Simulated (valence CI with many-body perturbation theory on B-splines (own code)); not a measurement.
Values are calculated unless marked as measured or tabulated.
## Hyperfine factors and g values of Og³⁷⁺

Method: valence CI with perturbative core correlation (CI+MBPT): three valence electrons over a frozen Dirac-Fock core [Xe] 4f14 5d10, radial functions for each j: 8 s, 8 p, 9 d, 9 f, 6 g, 3 h, 2 i, with the one-electron correlation potential Σ1 (screened to all orders), the two-electron term Σ2, the three-electron term Σ3, Breit, model QED; selected single and double excitations, second order for the rest (own B-spline code, finite nucleus).

No measured spectrum was set against this ion. As an estimate, large intervals hold to a few tenths of a per cent, small ones and those within an open d or f shell to about a per cent. The start configuration was taken from a lighter ion of the sequence.

A/g_I is the dipole constant over the nuclear g factor μ/I (μ in nuclear magnetons, uniformly magnetised nucleus), B/Q the quadrupole constant per barn. Both hold the static response of the core; the bare values leave it out. Large factors of s and p1/2 electrons are usually good to 5 to 10 %; those of open d and f shells near neutrality can be off by tens of per cent, and small factors of p3/2, d and f electrons come from cancelling terms and can be off by a factor of two or in sign, in half-filled shells by more. B is blank for J = 1/2, where it vanishes, and for nearly pure S terms. Energies count from the lowest level.

Levels are named by their leading jj configuration (3d3/2^4 stands for four electrons in 3d with j = 3/2), which in mixed levels can hold well under half, so a name can repeat and another be missing. Letters in brackets count levels of one name in rising energy.

```
                     Level  E (eV)      g  A/g_I (MHz)  A/g_I bare  B/Q (MHz/b)  B/Q bare
           (5f5/2^3) J=9/2   0.000  0.819         8610        8320          954       808
           (5f5/2^3) J=3/2   3.749  0.810         8520        8110         -487      -438
           (5f5/2^3) J=5/2   6.324  0.810         8850        8370          639       510
(5f5/2^2 5f7/2) J=11/2 [a]  11.888  0.980         5450        6370         3630      2470
 (5f5/2^2 5f7/2) J=9/2 [a]  13.910  0.995         5140        6460        -3260     -2530
 (5f5/2^2 5f7/2) J=5/2 [a]  15.256  1.000         5070        5980        -6980     -5270
 (5f5/2^2 5f7/2) J=3/2 [a]  15.345  1.253        0.888        3330        -3960     -3230
    (5f5/2^2 5f7/2) J=13/2  15.465  1.000         5050        6370        12200      8760
 (5f5/2^2 5f7/2) J=7/2 [a]  15.589  0.985         5350        6540        -7890     -5870
 (5f5/2^2 5f7/2) J=7/2 [b]  17.258  1.071         3680        5090         3670      2320
    (5f5/2^2 5f7/2) J=15/2  17.351  1.014         4690        6280        20900     14900
 (5f5/2^2 5f7/2) J=5/2 [b]  18.264  1.088         3340        5370         7850      5970
     (5f5/2^2 5f7/2) J=1/2  18.361  0.223        20100       17500                       
 (5f5/2^2 5f7/2) J=3/2 [b]  18.375  1.047         4210        6120         2520      2110
(5f5/2^2 5f7/2) J=11/2 [b]  18.710  1.036         4290        5770         8410      5580
 (5f5/2^2 5f7/2) J=9/2 [b]  20.163  1.063         3780        5450         9230      6390
(5f5/2 5f7/2^2) J=13/2 [a]  25.406  1.055         4030        5240         7850      5530
 (5f5/2^2 5f7/2) J=7/2 [c]  25.866  1.215          737        3900        18500     13200
 (5f5/2 5f7/2^2) J=9/2 [a]  27.406  1.073         3630        5430        -5330     -3780
    (5f5/2 5f7/2^2) J=15/2  28.080  1.078         3510        5200        14800     10300
 (5f5/2 5f7/2^2) J=7/2 [a]  28.090  1.073         3650        5070        -7390     -5380
(5f5/2 5f7/2^2) J=11/2 [a]  28.124  1.100         3110        4680         1630       717
 (5f5/2 5f7/2^2) J=3/2 [a]  28.524  1.288         -511        1980        -1580      -961
 (5f5/2 5f7/2^2) J=5/2 [a]  29.817  1.174         1780        4060        -8330     -6180
 (5f5/2 5f7/2^2) J=9/2 [b]  29.842  1.107         3040        4430         5390      3760
        (5f5/2^2 6s) J=7/2  30.502  0.707      -384000     -366000         9310      7260
     (5f5/2 5f7/2^2) J=1/2  30.738  0.432        17400       14900                       
(5f5/2 5f7/2^2) J=11/2 [b]  30.968  1.083         3380        5330         2570      1760
(5f5/2 5f7/2^2) J=13/2 [b]  31.339  1.051         4070        5620        10200      7620
 (5f5/2 5f7/2^2) J=3/2 [b]  31.868  1.003         4910        6040         7160      4980
        (5f5/2^2 6s) J=9/2  31.887  0.982       388000      372000         9870      7720
    (5f5/2 5f7/2^2) J=17/2  31.913  1.055         3970        5440        27200     19700
 (5f5/2 5f7/2^2) J=5/2 [b]  32.550  0.974         5590        7000         -880      -382
        (5f5/2^2 6s) J=3/2  32.985  0.536      -696000     -664000        -4260     -3270
 (5f5/2 5f7/2^2) J=7/2 [b]  33.552  1.179         1750        2820        18600     13500
        (5f5/2^2 6s) J=5/2  33.974  1.062       695000      665000        -6250     -4800
 (5f5/2 5f7/2^2) J=9/2 [c]  35.044  1.068         3720        5670         4560      3560
 (5f5/2 5f7/2^2) J=7/2 [c]  36.335  1.049         3930        6020         5360      3940
        (5f5/2^2 6s) J=1/2  39.882  2.179      3460000     3300000                       
          (5f7/2^3) J=15/2  39.930  1.104         3100        4420        12000      8600
```

Run time: the calculation behind this took 2.8 min on one thread of Intel Xeon Platinum 8488C (Sapphire Rapids). The host was shared, so the time is rough.
